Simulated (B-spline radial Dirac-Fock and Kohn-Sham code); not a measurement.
**Photoemission from Pa at 4590 eV, detector at θ = 54.7°, φ = 0°**

System: neutral protactinium in the configuration [Rn] 5f2 6d1 7s2. Calculated with a radial atomic solver, using Dirac-Hartree-Slater photoionisation with a Latter tail; cross sections with all multipoles, angular parameters from the dipole term and its interference with E2. Thresholds are tabulated edges, those marked * orbital energies of the model. For linearly polarised light dσ/dΩ = σ/(4π) [1 + β P₂(cos θ) + (δ + γ cos²θ) sin θ cos φ], with θ from the polarisation vector and φ the angle between the beam and the projection of the electron momentum on the plane normal to the polarisation. The dipole factor is 1 + βP₂ and the non-dipole term is the rest of the bracket. Open shells are filled statistically over j.

The run's input, task.json:

```json
{"items": [{
  "Z": 91,
  "q": 0,
  "cfg": [[1, 0, 2], [2, 0, 2], [2, 1, 6], [3, 0, 2], [3, 1, 6], [3, 2, 10], [4, 0, 2], [4, 1, 6], [4, 2, 10], [4, 3, 14], [5, 0, 2], [5, 1, 6], [5, 2, 10], [5, 3, 2], [6, 0, 2], [6, 1, 6], [6, 2, 1], [7, 0, 2]],
  "A": 231,
  "rrms": 5.6995,
  "do": "xps",
  "hv": [55.8, 150, 192.0, 210.0, 257.0, 261.0, 296.0, 330.0, 341.0, 400, 417.0, 600, 702.0, 773.0, 1030.0, 1310.0, 1370.0, 1380.0, 1960.0, 2000, 2020.0, 2790.0, 4590.0, 5414.7, 6000, 6220.0, 8550.0, 8660.0, 9251.7, 15000],
  "edges": {"K": 112601.0, "L1": 21105.0, "L2": 20314.0, "L3": 16733.0, "M1": 5367.0, "M2": 5001.0, "M3": 4174.0, "M4": 3611.0, "M5": 3442.0, "N1": 1387.0, "N2": 1224.0, "N3": 1007.0, "N4": 743.0, "N5": 708.0, "N6": 371.0, "N7": 360.0, "O1": 310.0, "O2": 232.0, "O3": 187.0, "O4": 94.0, "O5": 94.0}
}]}
```

Launch: `python xray2_run.py task.json out`

```csv
subshell,threshold (eV),σ (kb),β,γ,δ,dipole factor,non-dipole term,dσ/dΩ (kb/sr)
3p3/2,4174.0,64.4,0.88,0.36,0.133,1.001,+0.206,6.19
3d3/2,3611.0,102,0.84,-0.32,0.001,1.001,-0.086,7.43
3d5/2,3442.0,139,1.02,-0.27,0.010,1.001,-0.067,10.3
4s,1387.0,6.04,1.79,0.48,-0.004,1.002,+0.127,0.543
4p1/2,1224.0,7.76,1.66,0.10,-0.009,1.001,+0.020,0.630
4p3/2,1007.0,17.7,1.66,-0.04,0.004,1.001,-0.008,1.40
4d3/2,743.0,17.8,1.39,0.16,0.051,1.001,+0.085,1.54
4d5/2,708.0,24.2,1.36,0.24,0.046,1.001,+0.103,2.12
4f5/2,371.0,7.40,1.03,0.83,0.186,1.001,+0.377,0.811
4f7/2,360.0,9.11,1.00,0.85,0.188,1.001,+0.386,1.01
5s,310.0,1.65,1.81,0.29,-0.004,1.002,+0.075,0.142
5p1/2,232.0,1.94,1.72,0.02,-0.011,1.002,-0.003,0.154
5p3/2,187.0,4.15,1.72,-0.05,0.005,1.002,-0.010,0.328
5d3/2,94.00,3.28,1.44,0.24,0.049,1.001,+0.106,0.289
5d5/2,94.00,4.40,1.39,0.32,0.045,1.001,+0.124,0.394
5f5/2,6.96*,0.0902,1.04,0.85,0.179,1.001,+0.378,0.00990
5f7/2,6.10*,0.108,1.00,0.88,0.181,1.001,+0.387,0.0120
6s,49.46*,0.346,1.81,0.25,-0.004,1.002,+0.065,0.0293
6p1/2,32.05*,0.346,1.73,0.01,-0.011,1.002,-0.006,0.0274
6p3/2,23.24*,0.680,1.73,-0.05,0.005,1.002,-0.010,0.0536
6d3/2,4.28*,0.0242,1.45,0.25,0.049,1.001,+0.109,0.00214
6d5/2,3.73*,0.0295,1.39,0.33,0.045,1.001,+0.127,0.00264
7s,5.43*,0.0361,1.81,0.25,-0.004,1.002,+0.063,0.00306
```
